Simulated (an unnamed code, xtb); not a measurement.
PBE-D3(BJ) against B3LYP (VWN5)-D3(BJ) for SiCl2(OH)2, multiplicity 1. Each level is taken at its own relaxed geometries (xtb for GFN2-xTB; the unnamed code for the rest; where no basis is named, def2-TZVP; DFT functionals carry a dispersion term only where D3 is named).

The structure compared is the lowest at B3LYP (VWN5)-D3(BJ) among those that both levels reach and that pass the checks made (modes over 15 cm⁻¹, clear bonding, no singlet with degenerate open orbitals and, where defined, T1 under 0.022 for singlets or 0.03 for open shells and <S²> within 0.1 of the pure value). Its geometry at PBE-D3(BJ):

```xyz
7

Si    -0.0750    -0.0769     0.0059
O      1.2881     0.0512     0.8961
H      1.6148    -0.7664     1.3021
O     -0.0532     1.2101    -0.9992
H     -0.9092     1.4889    -1.3591
Cl    -1.7739    -0.0416     1.1678
Cl    -0.0917    -1.8649    -1.0139
```
Charge 0, spin multiplicity 1.

```csv
quantity,GFN2-xTB,PBE-D3(BJ),B3LYP (VWN5)-D3(BJ)
"O[Si](O)(Cl)Cl (C1) above O[Si](O)(Cl)Cl (C2) [another conformation, H–O–Si–O torsions 52/169° against 159°] (kcal/mol)",-,0.2,…
Cs saddle (both Cl in the mirror plane; mode on H atoms) above the C1 minimum (kcal/mol),1.8,1.3,…
Cs saddle (both OH in the mirror plane; mode on H atoms) above the C1 minimum (kcal/mol),0.1,0.4,…
mean Cl–Si bond (Å),-,2.059,…
mean O–H bond (Å),-,0.970,…
mean O–Si bond (Å),-,1.633,…
highest mode (cm⁻¹),-,3774,…
harmonic zero-point energy (kcal/mol),-,19.59,…
```

Estimate the withheld B3LYP (VWN5)-D3(BJ) values from the levels shown.


- O[Si](O)(Cl)Cl (C1) above O[Si](O)(Cl)Cl (C2) [another conformation, H–O–Si–O torsions 52/169° against 159°] (kcal/mol), B3LYP (VWN5)-D3(BJ): 0.1
- Cs saddle (both Cl in the mirror plane; mode on H atoms) above the C1 minimum (kcal/mol), B3LYP (VWN5)-D3(BJ): 1.4
- Cs saddle (both OH in the mirror plane; mode on H atoms) above the C1 minimum (kcal/mol), B3LYP (VWN5)-D3(BJ): 0.3
- mean Cl–Si bond (Å), B3LYP (VWN5)-D3(BJ): 2.054
- mean O–H bond (Å), B3LYP (VWN5)-D3(BJ): 0.961
- mean O–Si bond (Å), B3LYP (VWN5)-D3(BJ): 1.619
- highest mode (cm⁻¹), B3LYP (VWN5)-D3(BJ): 3876
- harmonic zero-point energy (kcal/mol), B3LYP (VWN5)-D3(BJ): 20.05

PBE-D3(BJ) − B3LYP (VWN5)-D3(BJ): O[Si](O)(Cl)Cl (C1) above O[Si](O)(Cl)Cl (C2) [another conformation, H–O–Si–O torsions 52/169° against 159°] (kcal/mol) +0.1; Cs saddle (both Cl in the mirror plane; mode on H atoms) above the C1 minimum (kcal/mol) 0.0; Cs saddle (both OH in the mirror plane; mode on H atoms) above the C1 minimum (kcal/mol) +0.1; mean Cl–Si bond (Å) +0.005; mean O–H bond (Å) +0.009; mean O–Si bond (Å) +0.014; highest mode (cm⁻¹) -102; harmonic zero-point energy (kcal/mol) -0.46.

A dash: that level gave no like point that passes the checks.

Energy differences are electronic, without zero-point terms. The ab initio and DFT runs are restricted. Only some starts were tried; other isomers or loose complexes may lie lower. Modes are matched by rank, not by symmetry. 

B3LYP (VWN5)-D3(BJ) is itself an approximate functional, so these are differences between two approximations. Differences are taken before rounding.
Bonds are judged by distance (1.2 times the sum of covalent radii, 1.32 for bridging hydrogen, 1.5 where pieces are held stiffly; atoms across a flat four-ring of two O, N, S or halogen bridges, and doubly bridged s-block atoms, are not joined).
